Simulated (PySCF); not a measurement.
ORD: `C[Si](O)(O)[C@H]1C[C@@H]1F`, C$_{4}$H$_{9}$FO$_{2}$Si

Geometry:
```csv
atom,x (Å),y (Å),z (Å)
C1,2.115,0.339,1.046
Si2,0.835,-0.151,-0.270
O3,1.343,0.249,-1.775
O4,0.594,-1.757,-0.328
C5,-0.852,0.584,0.138
C6,-2.110,0.008,-0.469
C7,-1.806,-0.209,0.969
F8,-2.564,0.459,1.893
H9,2.245,1.415,1.107
H10,1.819,-0.008,2.031
H11,3.087,-0.094,0.825
H12,1.511,1.155,-2.013
H13,1.139,-2.293,-0.898
H14,-0.891,1.650,0.324
H15,-2.020,-0.836,-1.133
H16,-2.913,0.688,-0.711
H17,-1.538,-1.186,1.347
```

Theory: TDDFT wB97X-D/def2-SVPD circular dichroism and optical rotation, one conformer, gas phase (PySCF 2.14.0). Geometry: GFN2-xTB.

The molecule is flexible and this is one conformer; a measurement averages over conformers.

Stereocentres: C5 S, C7 S.

(1) What is the specific rotation at 633, 589.3, 546, 436, 405, 365, 355 nm?

(2) And for the mirror image at 589.3 nm?

(3) What is the molar rotation [Φ] = [α]·M/100 of the geometry above at 589.3 nm?

## Answers

(1) [α] in deg dm⁻¹ (g/mL)⁻¹:
```tsv
λ (nm)	origin-invariant length gauge	modified velocity gauge	length gauge (centre of mass)	isotropic polarisability (au)
633	-4.7	-7.8	-4.6	78.0
589.3	-5.9	-9.5	-5.8	78.2
546	-7.7	-11.9	-7.6	78.5
436	-17.4	-24.3	-17.2	79.7
405	-23.3	-31.5	-23.1	80.3
365	-36.1	-46.5	-35.7	81.2
355	-40.7	-51.9	-40.3	81.5
```

(2) +5.9 deg dm⁻¹ (g/mL)⁻¹ (origin-invariant length gauge): the same size and the opposite sign.

(3) With M = 136.20 g/mol, -8.1 deg cm² dmol⁻¹ (origin-invariant length gauge).

The first excitation lies at 7.43 eV (167 nm) with R = -30.7 × 10⁻⁴⁰ esu² cm² (velocity form).

The PySCF run behind this (17 atoms in its input) took 2.9 min of wall time on one thread of Arm Neoverse V1, with a peak memory of 1.1 GiB. The host was shared with other jobs.
